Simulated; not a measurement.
`S[SiH2][SiH2]CCl` + `C=[N][GeH3]` → `ClC[SiH2][GeH3]` + `C=N[SiH2]S`  (redistribution)

Program: an electronic-structure code. Geometries: PBE0-D4/def2-TZVP. ΔE: electronic, gas phase. CCSD(T)/CBS adds triple-zeta CCSD(T) − MP2 to the extrapolated MP2 energy (def2 sets, frozen cores). DFT in def2-TZVPP. B3LYP here is the variant with VWN-RPA as its local correlation; programs differ in this. For Ge outer-core shells are correlated without core-valence functions, which leaves a few kJ/mol of doubt a bond. Scalar relativity is left out up to krypton. Each species was taken in one conformer, which may not be the lowest.

| level | ΔE (kcal/mol) |
| --- | --- |
| B3LYP | -14.7 |
| HF/CBS(def2) | -15.5 |

Q: What does CCSD(T)/CBS give? (Estimate.)

A: the program gave: -15.0 kcal/mol. The listed levels differ from it by 0.3, -0.5 kcal/mol.

Largest T1 diagnostic among the species: 0.013.

From PBE to PBE0 (25 % exact exchange), in def2-TZVPP and without D4, ΔE moves by −0.9 kcal/mol.

CCSD(T)/CBS has its own doubt, a few kJ/mol and more with outer-core shells, so smaller differences from it don't rank the levels.

Wall times of runs on species here (8 to 12 atoms): PBE0-D4/def2-TZVPP single point (4 runs), 2.7 to 4.4 s each; CCSD(T)/def2-TZVPP single point (4 runs), 41 s to 3.8 min each. They ran on 2 to 4 threads of various Arm Neoverse and Intel Xeon processors. The hosts were shared with other jobs. The program was a development build.
